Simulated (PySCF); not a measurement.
## ¹⁵N chemical shifts

PySCF 2.14 calculation with NMR shieldings at PBE0/pcSseg-1/GIAO and GFN2-xTB geometry; rapidly exchanging positions averaged, isolated molecule, single conformer, no relativistic terms.

Shieldings were converted by a linear fit to measured shifts: ¹⁵N: δ = -148.07 − 0.921σ (rms 6.3 ppm, 71 shifts vs CH3NO2, solution or neat liquid). A few per cent of atoms miss by over 2 rms, more outside the fitted compound classes.

Give the ¹⁵N shifts of `Cc1ccnn1C1CCC1`, `Cc1cnn(C)c1C1CC1`, `C[C@@H]1CO[C@@H](C#N)CO1`, `O=CN[C@@H]1C=C[C@@H]1CO`, `Cc1ccc(C(C)C)nn1`, `C[Si@H](N)N1CCCC1`, `CCc1ccnn1C1CC1`.

## Answers


```tsv
compound	environment	δ (ppm)
[CH3:1][c:2]1[cH:3][cH:4][n:5][n:6]1[CH:7]1[CH2:8][CH2:9][CH2:10]1	N5: pyridine-type nitrogen of an azole	-86.8
[CH3:1][c:2]1[cH:3][cH:4][n:5][n:6]1[CH:7]1[CH2:8][CH2:9][CH2:10]1	N6: pyrrole-type ring nitrogen	-167.4
[CH3:1][c:2]1[cH:3][n:4][n:5]([CH3:6])[c:7]1[CH:8]1[CH2:9][CH2:10]1	N4: pyridine-type nitrogen of an azole	-73.4
[CH3:1][c:2]1[cH:3][n:4][n:5]([CH3:6])[c:7]1[CH:8]1[CH2:9][CH2:10]1	N5: pyrrole-type ring nitrogen	-184.7
C[C@@H]1CO[C@@H](C#N)CO1	nitrile nitrogen	-108.1
O=CN[C@@H]1C=C[C@@H]1CO	amide-type nitrogen	-259.1
[CH3:1][c:2]1[cH:3][cH:4][c:5]([CH:6]([CH3:7])[CH3:8])[n:9][n:10]1	N9: pyridine-type ring nitrogen	27.0
[CH3:1][c:2]1[cH:3][cH:4][c:5]([CH:6]([CH3:7])[CH3:8])[n:9][n:10]1	N10: pyridine-type ring nitrogen	26.2
[CH3:1][Si@H:2]([NH2:3])[N:4]1[CH2:5][CH2:6][CH2:7][CH2:8]1	N4: nitrogen bonded to 2 C, Si, in a 5-membered ring	-335.9
[CH3:1][Si@H:2]([NH2:3])[N:4]1[CH2:5][CH2:6][CH2:7][CH2:8]1	N3: nitrogen bonded to Si, 2 H	-375.1
[CH3:1][CH2:2][c:3]1[cH:4][cH:5][n:6][n:7]1[CH:8]1[CH2:9][CH2:10]1	N6: pyridine-type nitrogen of an azole	-91.7
[CH3:1][CH2:2][c:3]1[cH:4][cH:5][n:6][n:7]1[CH:8]1[CH2:9][CH2:10]1	N7: pyrrole-type ring nitrogen	-179.6
```

Cost: 7 timed runs behind this (PBE0/pcSseg-1 NMR shielding; inputs of 18 to 22 atoms) took 33 s to 2.3 min of wall time each (median 59 s), on one thread of various Arm Neoverse and Intel Xeon processors (where recorded). Some hosts were shared, so the times are rough.
